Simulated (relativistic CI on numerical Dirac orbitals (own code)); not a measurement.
# What each ingredient does to the levels of Lv73+

Base calculation: Dirac-Coulomb-Breit CI, separate exchange-only KLI orbitals for each configuration, QED by a radiative potential, unscaled Slater integrals.

CI space (outside the closed core [Ar] 3d10): 4s²4p⁶4d⁷, 4s²4p⁶4d⁶4f, 4s²4p⁵4d⁸, 4s²4p⁵4d⁷4f, 4s4p⁶4d⁸, 4s4p⁶4d⁷4f, 4s²4p⁶4d⁶5s, 4s²4p⁶4d⁵4f5s, 4s²4p⁶4d⁶5p, 4s²4p⁵4d⁷5s, 4s²4p⁶4d⁵5s5p, 4s²4p⁶4d⁶5f, 4s²4p⁶4d⁶6s, 4p⁶4d⁸4f, 4s4p⁶4d⁷5s, 4p⁶4d⁹, 4p⁵4d¹⁰, 4p⁵4d⁹4f, 4s²4p⁶4d⁵5s², 4s²4p⁶4d⁴4f5s², 4s²4p⁵4d⁵4f5s², 4s4p⁶4d⁵4f5s², 4p⁶4d⁸5s, 4p⁵4d⁹5s, 4p⁵4d⁸4f5s, 4p⁶4d⁷5s², 4p⁶4d⁶4f5s², 4p⁵4d⁸5s², 4p⁵4d⁷4f5s². Double excitations out of closed p, d and f shells are left out; levels of such configurations are missing from the list, as are those of other unlisted configurations, and high levels can miss mixing partners.

Variants: (1) only the first 3 configurations; (2) non-relativistic limit. Shifts of the energy above 4s²4p⁶4d⁷ ⁴F9/2, in eV, for the lowest level and the first level of each name with at least 55 % of one term (blank where a level changes its place among those of its configuration and J or its character, or is not in the variant):

```
            Level     Base    Δ(1)      Δ(2)
  4s²4p⁶4d⁷ ⁴F9/2    0.000   0.000     0.000
  4s²4p⁶4d⁷ ⁴F7/2  181.083  -0.496  -181.083
 4s²4p⁶4d⁷ ²H11/2  192.162  -0.118  -177.782
  4s²4p⁶4d⁷ ²F7/2  198.530  -0.491          
  4s²4p⁶4d⁷ ²D3/2  216.470  -1.477          
  4s²4p⁶4d⁷ ⁴F5/2  367.548  -1.095          
4s²4p⁵4d⁸ ⁴G°11/2  535.106  -4.395  -218.972
```

At this charge energies of transitions that change n are usually good to better than 1 %, and those within a shell (Δn = 0) to a few per cent.

Ionisation energy from the two ground configurations alone: base 5688.74 eV.

LS names give the leading component of a level, which can be under half, so a name can repeat, a term be missing and a line seem to break the LS rules.

Cost: 3 timed runs behind this took 0.5 to 14 s of wall time each, on one thread of Arm Neoverse V1. The hosts were shared with other jobs, which can slow a run.
